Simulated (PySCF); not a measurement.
**How ionic is MPb along the halogens?**

r²SCAN in PySCF with def2-SVP on every atom (core potentials on I, Pb, At), for the lowest determinant that a PBE0 search found; no spin–orbit coupling. A negative dipole means M(+)Pb(−).

```tsv
M	state (unpaired electrons)	Re (Å)	μ (D)
F	doublet (π ↑)	2.069	3.30
Cl	doublet (π ↑)	2.496	3.51
Br	doublet (π ↑)	2.638	3.47
I	doublet (π ↑)	2.830	3.28
At	doublet (π ↑)	2.912	2.85
```

**Question.** Give the ionic character |μ|/(e·Re) of each, with 1 e·Å = 4.803 D, and the positive end.

**Answer.** PbF 33 % (Pb positive), PbCl 29 % (Pb positive), PbBr 27 % (Pb positive), PbI 24 % (Pb positive), AtPb 20 % (Pb positive). Lone pairs and polarisation enter μ too, so this number is only a rough measure of charge transfer.

These are scalar-relativistic numbers at best; spin–orbit coupling would shift them, the dissociation energy most. States were picked by a PBE0 search and need not be the measured ground states.
